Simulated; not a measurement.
C₃H₁₀BN, SMILES `BNC(C)C`, relaxed with RKS PBE0-D4/def2-TZVP in the Gaussian-basis code of the program from a PBE-D4/def2-SVP geometry. The force threshold is 0.005 eV/Å; the program also tests the step.

Total charge 0; spin multiplicity 1.

Start:

```xyz
15

B    -2.009   -0.397    1.076
N    -0.890    0.282    0.591
C     0.217   -0.255   -0.202
C     0.297    0.440   -1.567
C     1.540   -0.155    0.567
H    -2.126   -1.586    0.836
H    -2.834    0.220    1.725
H    -0.785    1.282    0.793
H    -0.020   -1.328   -0.363
H     1.112    0.011   -2.185
H    -0.656    0.335   -2.122
H     0.506    1.525   -1.446
H     1.475   -0.686    1.538
H     2.374   -0.594   -0.016
H     1.799    0.906    0.774
```

| step | energy (eV) | largest force (eV/Å) | largest move (Å) |
| --- | --- | --- | --- |
| 1 | -5436.8227 | 0.581 | 0.000 |
| 2 | -5436.8767 | 0.158 | 0.028 |
| 3 | -5436.8813 | 0.019 | 0.012 |
| 4 | -5436.8813 | 0.004 | 0.002 |

End:

```xyz
15

B    -1.989   -0.392    1.063
N    -0.881    0.285    0.589
C     0.213   -0.255   -0.198
C     0.296    0.435   -1.551
C     1.527   -0.153    0.560
H    -2.103   -1.561    0.821
H    -2.804    0.207    1.704
H    -0.778    1.270    0.790
H    -0.023   -1.312   -0.355
H     1.098    0.009   -2.158
H    -0.644    0.332   -2.097
H     0.503    1.502   -1.428
H     1.463   -0.674    1.517
H     2.346   -0.587   -0.018
H     1.778    0.894    0.759
```

It took 14 s on 4 threads of an Arm Neoverse V2 on a shared host, with 0.57 GiB of host memory at the peak.
